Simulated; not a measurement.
A ladder of methods for C3H2F4 ((1e)-1,3,3,3-tetrafluoro-1-propene)

C3H2F4 has 9 atoms, charge 0, and is taken as a singlet. SMILES: `F/C=C/C(F)(F)F`. Geometry: optimised at PBE0/def2-SVP.

```jsonl
{"atom": "F", "x (Å)": "0.5955", "y (Å)": "-2.0636", "z (Å)": "1.4165"}
{"atom": "C", "x (Å)": "0.5534", "y (Å)": "-1.1627", "z (Å)": "0.4541"}
{"atom": "C", "x (Å)": "-0.2486", "y (Å)": "-0.1051", "z (Å)": "0.5124"}
{"atom": "C", "x (Å)": "-0.2914", "y (Å)": "0.9084", "z (Å)": "-0.5773"}
{"atom": "F", "x (Å)": "-1.5170", "y (Å)": "1.0035", "z (Å)": "-1.1026"}
{"atom": "F", "x (Å)": "0.0306", "y (Å)": "2.1233", "z (Å)": "-0.1220"}
{"atom": "F", "x (Å)": "0.5517", "y (Å)": "0.6156", "z (Å)": "-1.5736"}
{"atom": "H", "x (Å)": "1.2349", "y (Å)": "-1.3799", "z (Å)": "-0.3737"}
{"atom": "H", "x (Å)": "-0.9092", "y (Å)": "0.0605", "z (Å)": "1.3662"}
```

Each level gives the dissociation energy of the F6–C4 bond into doublet F and doublet C3H2F3 (shapes relaxed at PBE0/def2-SVP, no zero-point term) (eV). The values are calculated.

```
           level                    kind  program  value (eV)  CPU time (all runs)
     HF/def2-SVP            Hartree–Fock  unnamed        3.39                2.6 s
  SVWN5/def2-SVP                     LDA  unnamed        6.32                3.5 s
    PBE/def2-SVP                     GGA  unnamed        5.27                6.7 s
 r2SCAN/def2-SVP                meta-GGA  unnamed        5.05                 15 s
PBE0-D4/def2-SVP           global hybrid  unnamed        5.09                8.7 s
wB97M-V/def2-SVP  range-separated hybrid  unnamed        5.38                 36 s
 B2PLYP/def2-SVP           double hybrid  unnamed        5.13                 13 s
    MP2/def2-SVP     perturbation theory  unnamed        5.60                3.7 s
```

The values span 3.39 to 6.32 eV. Spin contamination of the reference (⟨S²⟩ at least 0.1 too high) touches HF/def2-SVP, MP2/def2-SVP. Hartree–Fock misses the correlation of the electron pair that is broken and comes out low. Measured bond enthalpies also hold zero-point and thermal terms, a few tenths of an eV less. CPU times are rough (shared hosts, several kinds of processor): they show what a rung costs within a factor of a few.

Cost: 24 timed runs behind this needed 0.06 to 21 s of wall time each (median 1.8 s), on one thread of Arm Neoverse V1. Launch command of the longest: `dft run input.yaml --threads 1 --pin off --max-ram 3480MiB --events-out events.jsonl --progress --plain --runs-dir runs`. The machines were shared, so the times are rough. The program was a development build.
